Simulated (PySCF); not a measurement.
C2H10O2Si2, SMILES CO[Si@@](C)(O)[SiH3].

Geometry: TPSSh-D3(BJ)/def2-SVP. The structure was generated by enumeration; whether it is a known compound was not checked. One conformer was computed; it need not be the lowest.

Two levels are set side by side: TDA-PBE/def2-SVPD (PySCF) and TDA-LC-ωPBE/def2-SVPD (PySCF). Vertical, same geometry. The lowest singlet is HOMO→LUMO 89 % with PBE and HOMO→LUMO+1 40 %, HOMO→LUMO+2 26 %, HOMO→LUMO+4 20 % with the other functional; states are paired by order. Differences are taken from unrounded values.

```csv
quantity,TDA-LC-ωPBE,TDA-PBE,TDA-PBE minus TDA-LC-ωPBE
lowest singlet excitation (eV),7.10,5.64,-1.46
lowest triplet excitation (TDA) (eV),6.08,5.30,-0.78
```

Functionals without exact exchange tend to place singlet excitations lower, as here. Differences between two approximate levels are no errors against the true value.

Rough cost on one machine, each run with all the roots and properties that it gave: TDA-LC-ωPBE against TDA-PBE about 4 times.
